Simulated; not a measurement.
The numbers below are computed, except where a source is named.
Isoelectronic series with 2 electrons, each ion in its NIST ground configuration. Level of theory: scalar-relativistic Kohn-Sham, LDA (Slater exchange, Perdew-Wang correlation), spin-polarised, spherical densities, finite nucleus; Fermi nuclear charge, rms radius of each element as measured or else 0.836 A^(1/3) + 0.57 fm (a radial shooting solver on a logarithmic mesh with Libxc functionals). Total energies (hartree) and orbital eigenvalues (hartree):

ion,configuration,E (hartree),1s
He,[He],-2.83459,-0.57027
Ne8+,[He],-93.33237,-41.52930
Ar16+,[He],-312.86616,-146.9633
Fe24+,[He],-663.79841,-318.0227
Se32+,[He],-1149.94928,-556.5802
Mo40+,[He],-1776.84262,-865.3550
Sn48+,[He],-2552.03700,-1248.076
Ce56+,[He],-3485.6198,-1709.723
Dy64+,[He],-4590.8974,-2256.872
W72+,[He],-5885.6407,-2898.303
Pb80+,[He],-7393.5642,-3645.730
Th88+,[He],-9146.5929,-4514.917
Cf96+,[He],-11190.7624,-5528.572

Timing: 13 timed runs behind this needed 0.03 to 0.05 s of wall time each (median 0.04 s), on one thread (processor not recorded).
